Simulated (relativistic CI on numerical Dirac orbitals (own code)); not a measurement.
**O+ to Lv+: a trend down a group**

These numbers are calculated, not measured: Dirac-Coulomb-Breit CI, KLI orbitals optimised for each configuration, model QED, valence Slater integrals scaled by 0.85 (own radial code, finite nucleus).

Each species is treated in one configuration, given outside its closed core. Radial values are for the open shell of highest l, unscaled and averaged over j; ζ includes the Breit term. Labels give the leading LS character, summed over repeated terms.

```
Ion  Configuration  Its lowest level  LS weight (%)    g_J  g√(J(J+1))  ζ (cm⁻¹)  ⟨r⟩ (bohr)  ⟨r²⟩ (bohr²)
 O+            2p³            ⁴S°3/2            100  2.002        3.88     178.1       1.101         1.535
 S+            3p³            ⁴S°3/2            100  2.002        3.88       475       1.909         4.283
Se+            4p³                 ?              ?      ?           ?         ?           ?             ?
Te+            5p³            ⁴S°3/2             94  1.959        3.79      4751       2.512         7.193
Po+            6p³            ⁴S°3/2             54  1.605        3.11     15090       2.641          7.93
Lv+            7p³   J = 3/2 (mixed)             45  1.385        2.68     43060       2.798         8.988
```

Task: Fill in the row of Se+.

Result: Its lowest level ⁴S°3/2; LS weight (%) 99; g_J 1.996; g√(J(J+1)) 3.87; ζ (cm⁻¹) 2191; ⟨r⟩ (bohr) 2.142; ⟨r²⟩ (bohr²) 5.304.

ζ grows 242-fold down the group, which carries the coupling from LS towards jj.

Timing: 6 timed runs behind this took 0.04 to 0.19 s of wall time each (median 0.08 s), on one thread (processor not recorded).
